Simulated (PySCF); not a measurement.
Worked example: chemical shift, span and skew from a shielding tensor

B(Cl)3(NH3) (BCl3H3N), SMILES ClB(Cl)Cl.N (of its parts, which are bonded in the computed structure), neutral, multiplicity 1. Atoms are numbered in the order given.

```xyz
8

B      0.0000     0.0000    -0.0985
Cl    -1.5313    -0.8841     0.3670
Cl     0.0000     1.7682     0.3670
Cl     1.5313    -0.8841     0.3670
N      0.0000     0.0000    -1.7179
H      0.8329     0.4809    -2.0673
H     -0.8329     0.4809    -2.0673
H      0.0000    -0.9617    -2.0673
```
Charge 0, spin multiplicity 1.

Geometry optimised at PBE0-D3(BJ)/def2-SVP. The structure was generated by enumeration; whether it is a known compound was not checked.

GIAO shieldings from PBE/pcSseg-1 (PySCF), non-relativistic, no solvent. The symmetric part of the tensor of N5 has the principal values 156.3, 156.3, 204.3 ppm. The same nucleus in NH3 has σ = 267.0 ppm at this level (PySCF, at its B3LYP-D3(BJ)/def2-TZVP geometry). Without spin–orbit terms, shifts of atoms bonded to Cl or Br come out too high.

Problem. Work out the isotropic shielding, the ¹⁵N shift against NH3, the span and the skew.

Solution. 
σ(iso) = (σ11 + σ22 + σ33)/3 = 172.3 ppm. δ = σ(ref) − σ(iso) = 267.0 − (172.3) = 94.7 ppm.
Span Ω = σ33 − σ11 = 48.0 ppm. Skew κ = 3(σ(iso) − σ22)/Ω = 1.00, an axial tensor. Tumbling in solution averages the tensor to δ; in a static solid the shielding alone would spread this spin-1/2 line over Ω.
